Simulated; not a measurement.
`CN[SiH](F)S` + NH₃ → `CN[SiH](N)S` + H–F  (ligand exchange at the Si–F bond)

Gas-phase electronic energies from the program, PBE0-D4/def2-TZVP geometries. CCSD(T)/CBS is the MP2 limit (def2-TZVPP, def2-QZVPP) plus CCSD(T) − MP2 in def2-TZVPP, frozen cores. This one scheme is used for every species. Functionals use def2-TZVPP. B3LYP here is the variant with VWN-RPA as its local correlation; programs differ in this. One conformer a species, not always the lowest.

`CN[SiH](F)S`:

Cartesian coordinates in Å:
```
C -0.474 0.337 1.423
N -0.122 0.760 0.085
Si 0.792 -0.108 -1.048
F 0.660 0.739 -2.396
S 0.086 -2.099 -1.230
H -1.506 0.609 1.663
H 0.180 0.764 2.191
H -0.401 -0.750 1.492
H -0.251 1.745 -0.091
H 2.244 -0.266 -0.802
H -1.207 -1.732 -1.287
```

NH₃:

Cartesian coordinates in Å:
```
N 0.106 -0.193 0.176
H 0.632 0.672 0.206
H 0.117 -0.515 -0.784
H -0.854 0.036 0.402
```

`CN[SiH](N)S`:

Z-matrix (Å, degrees):
```
C
N 1 1.447
H 1 1.094 2 111.1
H 1 1.097 2 113.3 3 122.0
H 1 1.093 2 109.4 3 -118.1
Si 2 1.705 1 124.0 3 148.2
H 2 1.009 1 113.5 3 -59.6
S 6 2.154 2 119.6 1 81.6
N 6 1.704 2 106.0 1 -163.6
H 6 1.489 2 104.4 1 -35.8
H 8 1.342 6 93.8 2 -94.5
H 9 1.007 6 120.7 2 46.6
H 9 1.006 6 120.8 2 -162.4
```

H–F:

```xyz
2

F     0.433   -0.014   -0.155
H    -0.433    0.014    0.155
```

| level | ΔE (kJ/mol) | difference from CCSD(T)/CBS |
| --- | --- | --- |
| PBE-D4 | 79.8 | -1.6 |
| r2SCAN-D4 | 87.6 | 6.2 |
| PBE0-D4 | 79.3 | -2.1 |
| B3LYP-D4 | 86.0 | 4.6 |
| ωB97X-V | 86.7 | 5.3 |
| ωB97M-V | 85.7 | 4.3 |
| B2PLYP | 88.6 | 7.2 |
| PBE | 83.6 | 2.2 |
| r2SCAN | 88.8 | 7.4 |
| PBE0 | 82.6 | 1.2 |
| B3LYP | 91.9 | 10.5 |
| HF/def2-TZVPP | 97.2 | 15.8 |
| MP2/def2-TZVPP | 79.5 | -1.9 |
| SCS-MP2/def2-TZVPP | 84.2 | 2.8 |
| CCSD/def2-TZVPP | 84.5 | 3.1 |
| CCSD(T)/def2-TZVPP | 82.5 | 1.1 |
| HF/def2-QZVPP | 98.3 | 16.9 |
| MP2/def2-QZVPP | 79.2 | -2.2 |
| SCS-MP2/def2-QZVPP | 83.8 | 2.4 |
| HF/CBS(def2) | 98.4 | 17.0 |
| MP2/CBS(def2) | 78.3 | -3.1 |
| CCSD/CBS(def2) | 83.3 | 1.9 |
| CCSD(T)/CBS | 81.4 | 0 |

Largest T1 diagnostic among the species: 0.011.

In def2-TZVPP, CCSD(T) changes the Hartree–Fock value by −14.7 kJ/mol (the triples alone add −2.0 kJ/mol) and MP2 changes it by −17.7 kJ/mol. The D4 term adds −5.9 kJ/mol with B3LYP and −3.3 kJ/mol with PBE0; it sums over pairs of atoms, weighted by their polarisabilities, and B3LYP, whose exchange is more repulsive, gets the larger term.

CCSD(T)/CBS has its own doubt, a few kJ/mol and more with outer-core shells, so smaller differences from it don't rank the levels.

Wall times of runs on species here (2 to 13 atoms): B97M-V/def2-TZVPP single point (3 runs), 0.45 to 7 s each; PBE-D4/def2-TZVPP single point (4 runs), 0.2 to 3.1 s each; r2SCAN-D4/def2-TZVPP single point (4 runs), 0.5 to 6 s each; wB97M-V/def2-TZVPP single point (4 runs), 0.55 to 14 s each; PBE0-D4/def2-TZVP relaxation (4 runs), 0.76 s to 2.1 min each; CCSD(T)/def2-TZVPP single point (4 runs), 0.25 s to 4.1 min each. They ran on 2 to 4 threads of various AMD EPYC and Arm Neoverse processors (where recorded). Some hosts were shared, and the program was a development build.
